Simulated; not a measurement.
Isoelectronic series with 82 electrons, all held in the configuration [Hg] 6p2, which need not be the ground one along the series. All-electron calculation, Dirac Kohn-Sham, PBE, spin-unpolarised, spherical densities, point nucleus; open shells are shared between the two j in proportion to 2j + 1. Program: a radial shooting solver on a logarithmic mesh with Libxc functionals. Total energies (hartree) and orbital eigenvalues (eV):

ion    E (hartree)      6p3/2      6p1/2
Pb     -20928.5642    -3.1184    -4.5808
Po2+   -22246.7726   -20.2923   -23.5127
Rn4+   -23617.5743   -43.2879   -48.5862
Ra6+   -25042.2565   -70.9076   -78.6635
Th8+   -26522.3170  -102.6879  -113.3292
U10+   -28059.4515  -138.3757  -152.3814
Pu12+  -29655.5657  -177.8124  -195.7176
Cm14+  -31312.7992  -220.8908  -243.2937
Cf16+  -33033.5584  -267.5356  -295.1040
Fm18+  -34820.5594  -317.6923  -351.1727

Run times: 10 timed runs behind this took 0.34 to 0.4 s of wall time each (median 0.36 s), on one thread (processor not recorded).
